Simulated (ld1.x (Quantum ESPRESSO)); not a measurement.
## oxygen (O): TM pseudisation with PBE, fully relativistic reference atom.

ld1.x (Quantum ESPRESSO) 7.5 was run on this input:

```
&input
   title='O', zed=8., rel=2, dft='PBE', iswitch=3,
   config='[He] 2s2 2p3.75 3d-2', rel_dist='average',
   nld=5, rlderiv=2.25, eminld=-4.0, emaxld=5.0, deld=0.02
 /
 &inputp
   pseudotype=2, tm=.true., lloc=0,
   nlcc=.true., rcore=0.70,
   file_pseudopw='O.UPF', file_wfcaegen='ae.wfc', file_wfcncgen='nc.wfc', file_beta='beta', file_chi='chi'
 /
3
2P  2  1   3.75   0.00  1.95  1.95  0.0
3D  3  2  -2.00   0.05  2.05  2.05  0.0
2S  1  0   2.00   0.00  0.80  0.80  0.0
 &test
   configts(1)='2s2 2p3.75'
 /
```

Command:

```bash
ld1.x < O.in > O.out
```

Output (shortened: banner, matrices, multipoles, cross overlaps and the repeated all-electron block are left out):

```
Program LD1 v.7.5
     --------------------------- All-electron run ----------------------------

     O
     dirac relativistic calculation

     atomic number is  8.00
     dft =PBE   lsd =0 sic =0 latt =0  beta=0.20 tr2=1.0E-14
     Exchange-correlation= PBE
                           (   1   4   3   4   0   0   0)
     mesh =1095 r(mesh) =  99.04343 a.u. xmin = -7.00 dx = 0.01250
     1 Ry =  13.60569312 eV, c = 137.03599908

     n l j   nl                  e(Ry)          e(Ha)          e(eV)
     Spin orbit split results
     1 0 0.5 1S 1( 2.00)       -38.1358       -19.0679      -518.8645
     2 0 0.5 2S 1( 2.00)        -2.0258        -1.0129       -27.5619
     2 1 0.5 2P 1( 1.25)        -0.9228        -0.4614       -12.5557
     2 1 1.5 2P 1( 2.50)        -0.9200        -0.4600       -12.5174
     Averaged results
     1 0     1S 1( 2.00)       -38.1358       -19.0679      -518.8645
     2 0     2S 1( 2.00)        -2.0258        -1.0129       -27.5619
     2 1     2P 1( 3.75)        -0.9209        -0.4605       -12.5301

     final scf error:  5.2E-15 reached in  23 iterations

     Etot =    -149.806631 Ry,     -74.903316 Ha,   -2038.223051 eV

     Ekin =     149.624514 Ry,      74.812257 Ha,    2035.745218 eV
     Encl =    -353.747614 Ry,    -176.873807 Ha,   -4812.981477 eV
     Eh   =      70.670473 Ry,      35.335237 Ha,     961.520771 eV
     Exc  =     -16.354004 Ry,      -8.177002 Ha,    -222.507563 eV

     normalization and overlap integrals

     s(1S/1S) =  1.000000  <r> =   0.1995  <r2> =    0.0538  r(max) =   0.1298
     s(2S/2S) =  1.000000  <r> =   1.1262  <r2> =    1.5388  r(max) =   0.8677
     s(2P/2P) =  1.000000  <r> =   1.2183  <r2> =    1.9525  r(max) =   0.8050
     s(2P/2P) =  1.000000  <r> =   1.2203  <r2> =    1.9586  r(max) =   0.8151

     ------------------------ End of All-electron run ------------------------

     --------------------- Generating NC pseudopotential ---------------------

      Generating local pot.: lloc=0, matching radius rcloc =   0.8000

      Computing core charge for nlcc:

       r > 0.70 : true rho core
       r < 0.70 : rho core = a sin(br)/r    a=   0.24  b=   4.01

      Integrated core pseudo-charge :   0.05

     Fully relativistic calculation: |psi|^2

     Wfc 2P LC norm =  0.99992940 SC norm =  0.00007042 missing  0.00000018

     Wfc 2P LC norm =  0.99992956 SC norm =  0.00006902 missing  0.00000142

      Wfc   2P  rcut= 1.955  Using Troullier-Martins method

      Wfc   2P  rcut= 1.955  Using Troullier-Martins method

      Wfc   3D  rcut= 2.056  Using Troullier-Martins method

      Wfc   3D  rcut= 2.056  Using Troullier-Martins method

     ------------------- End of pseudopotential generation -------------------

     Computing logarithmic derivative in   2.25766
     Computing logarithmic derivative in   2.25766
     Computing the partial wave expansion
       no projector for channel:   0
     R is outside the sphere for l=    1 j= 0.50
     R is outside the sphere for l=    1 j= 1.50
     R is outside the sphere for l=    2 j= 1.50
     R is outside the sphere for l=    2 j= 2.50

     ---------------------- Testing the pseudopotential ----------------------

     O
     dirac relativistic calculation

     atomic number is  8.00   valence charge is  6.00
     dft =PBE   lsd =0 sic =0 latt =0  beta=0.20 tr2=1.0E-14
     mesh =1095 r(mesh) =  99.04343 xmin = -7.00 dx = 0.01250

     n l  j  nl             e AE (Ry)       e PS (Ry)    De AE-PS (Ry)
     1 0 0.5 2S   1( 2.00)       -2.02576       -2.02580        0.00004
     2 1 0.5 2P   1( 1.25)       -0.92283       -0.92283        0.00000
     2 1 1.5 2P   1( 2.50)       -0.92001       -0.92001        0.00000

     eps = 7.1E-15  iter = 10

     Etot =    -149.806631 Ry,     -74.903316 Ha,   -2038.223051 eV
     Etotps =   -30.760079 Ry,     -15.380039 Ha,    -418.512189 eV

     Ekin =      18.800623 Ry,       9.400312 Ha,     255.795508 eV
     Encl =     -62.528350 Ry,     -31.264175 Ha,    -850.741538 eV
     Ehrt =      25.007198 Ry,      12.503599 Ha,     340.240256 eV
     Ecxc =      -6.276502 Ry,      -3.138251 Ha,     -85.396165 eV
     (Ecc =      -0.032480 Ry,      -0.016240 Ha,      -0.441917 eV)
     Epseu=      -5.763047 Ry,      -2.881524 Ha,     -78.410250 eV

     ---------------------- End of pseudopotential test ----------------------
```

Generation and configuration tests took about 1.8 s on one core of a shared server CPU.
